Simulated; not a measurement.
All-electron atom: Bk+ in [Hg] 5f9 6p4 7s1 6d2 (not the ground configuration).

Method: Dirac Kohn-Sham, PBE, spin-unpolarised, spherical densities, point nucleus; open shells fill j = l - 1/2 first; computed with a radial shooting solver on a logarithmic mesh with Libxc functionals.

Energy parts (hartree):
part                       energy
total                 -32227.4318
kinetic                40873.6155
electron-nucleus      -84460.7177
Hartree                11888.5147
exchange-correlation    -528.8443

Orbitals (lengths in bohr, moments of r in powers of bohr; <r^-3> diverges for s and p1/2; r(max) is where P^2 peaks):
orbital,occ.,eigenvalue (hartree),r(max),<r^4>,<r^-3>,<r^2>,small-component weight
1s1/2,2,-4851.686,0.007332,1.462e-07,-,0.0002239,1.45e-01
2s1/2,2,-924.9920,0.04463,0.00001930,-,0.003270,3.45e-02
2p1/2,2,-893.0033,0.03137,0.00001088,-,0.002228,3.46e-02
2p3/2,4,-709.1585,0.04098,0.00002260,42900,0.003388,2.86e-02
3s1/2,2,-237.6383,0.1264,0.0006859,-,0.02122,1.19e-02
3p1/2,2,-223.1792,0.1167,0.0005769,-,0.01897,1.19e-02
3p3/2,4,-180.2233,0.1356,0.0009812,10890,0.02503,1.01e-02
3d3/2,4,-157.9855,0.1039,0.0006121,1949,0.01865,9.99e-03
3d5/2,6,-149.5582,0.1088,0.0007099,1452,0.02024,9.56e-03
4s1/2,2,-62.64452,0.2806,0.01355,-,0.09730,4.42e-03
4p1/2,2,-56.04441,0.2762,0.01364,-,0.09648,4.31e-03
4p3/2,4,-44.54825,0.3123,0.02191,2960,0.1228,3.62e-03
4d3/2,4,-34.24935,0.2993,0.02227,502.9,0.1205,3.41e-03
4d5/2,6,-32.17920,0.3094,0.02528,363.8,0.1286,3.25e-03
4f5/2,6,-18.61411,0.2599,0.02462,92.79,0.1186,2.91e-03
4f7/2,8,-18.05097,0.2643,0.02616,86.20,0.1224,2.84e-03
5s1/2,2,-14.48984,0.5750,0.2291,-,0.4048,1.49e-03
5p1/2,2,-11.83235,0.5888,0.2691,-,0.4349,1.39e-03
5p3/2,4,-8.94561,0.6619,0.4379,739.1,0.5542,1.14e-03
5d3/2,4,-5.09162,0.7056,0.6990,106.3,0.6816,9.29e-04
5d5/2,6,-4.66308,0.7288,0.8073,75.48,0.7316,8.74e-04
5f5/2,6,-0.54630,0.8889,6.471,9.638,1.718,4.40e-04
5f7/2,3,-0.49101,0.9073,7.657,8.649,1.845,4.18e-04
6s1/2,2,-2.38220,1.211,5.502,-,1.956,3.64e-04
6p1/2,2,-1.59801,1.315,8.873,-,2.441,2.91e-04
6p3/2,2,-1.13489,1.520,17.05,111.4,3.359,2.11e-04
6d3/2,2,-0.32863,2.082,118.9,7.210,8.197,8.55e-05
6d5/2,0,-0.30075,2.199,149.6,4.788,9.190,7.56e-05
7s1/2,1,-0.38636,3.028,258.5,-,13.21,5.25e-05
7p1/2,0,-0.24609,3.658,606.2,-,20.03,3.40e-05
7p3/2,0,-0.20036,4.274,1058,11.48,26.66,2.62e-05

The highest occupied level is 6d3/2 at -8.942 eV. Summed over all electrons, <r^2> = 76.20 bohr^2, which gives a Langevin (diamagnetic) susceptibility term of -60.3 x 10^-6 cm^3/mol. The density falls to 0.001 e/bohr^3 at r = 4.69 bohr.

Time and hardware: the calculation behind this took 0.3 s (wall time) on one thread (processor not recorded).
